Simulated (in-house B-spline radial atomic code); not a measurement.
The outermost shell (largest non-relativistic mean radius) with and without relativity; Dirac values are averaged over j. Computed with a B-spline radial code for spherical atoms: non-relativistic Hartree-Fock and Dirac-Hartree-Fock, averages of the configuration (point nuclei without relativity, finite nuclei with it).

For ions that NIST doesn't list, the configuration is carried over from the isoelectronic series.

```tsv
ion	configuration	outermost shell	radius non-relativistic (bohr)	radius Dirac (bohr)	radius change (%)	level non-relativistic (eV)	level Dirac (eV)	spin-orbit splitting (eV)
Ar2+	[Ne] 3s2 3p4	3p	1.4753	1.4741	-0.076256	-42.179	-42.176	0.23041
Ba2+	[Kr] 4d10 5s2 5p6	5p	1.9262	1.9028	-1.2135	-35.971	-36.227	2.303
Os2+	[Xe] 4f14 5d6	5d	1.6519	1.6826	1.8579	-29.331	-28.27	1.1072
Rn2+	[Xe] 4f14 5d10 6s2 6p4	6p	2.3275	2.2472	-3.4505	-28.838	-29.581	4.701
Ra2+	[Xe] 4f14 5d10 6s2 6p6	6p	2.1315	2.0576	-3.469	-32.964	-33.892	6.4354
Ts2+	[Rn] 5f14 6d10 7s2 7p3	7p	2.7152	2.5152	-7.3691	-24.488	-26.578	10.8
```

Time and hardware: 12 timed runs behind this took 0.04 to 2.4 s of wall time each (median 0.51 s), on one thread (processor not recorded).
